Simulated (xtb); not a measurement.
Ge(Cl)(Me)(OH)2 (CH5ClGeO2), SMILES [CH3][Ge]([OH])([OH])[Cl]. All values are semi-empirical tight-binding results from xtb (GFN2-xTB unless named), good for trends rather than for accurate numbers. Geometry optimised at GFN2-xTB. The structure was generated by enumeration, and PubChem lists no compound with its InChIKey, so it may never have been made. Other conformers were not sampled.

Optimised geometry:

```xyz
10

C      2.0026    -0.2563    -0.5650
Ge     0.0777     0.0629    -0.2359
O     -1.0176    -0.7673    -1.3317
O     -0.2611     1.7418    -0.5049
Cl    -0.5332    -0.4467     1.7372
H      2.1971    -0.2040    -1.6308
H      2.5778     0.5123    -0.0606
H      2.3030    -1.2291    -0.1888
H     -1.1451    -1.7043    -1.2040
H     -1.1410     1.9470    -0.8177
```

For metal compounds this method's bond lengths and energies can be far off.

```yaml
orbital_gap: 6.60 eV
zero_point_energy: 38.8 kcal/mol
G − E(el) at 298.15 K (modified RRHO): 17.5 kcal/mol
```

Computed atomic charges and the Wiberg bond orders between heavy atoms:
charges (e) C1 -0.14, Ge2 0.38, O3 -0.47, O4 -0.46, Cl5 -0.19, H6 0.08, H7 0.08, H8 0.07, H9 0.32, H10 0.33. Bond orders C1–Ge2 0.81, Ge2–O3 1.09, Ge2–O4 1.13, Ge2–Cl5 1.03.
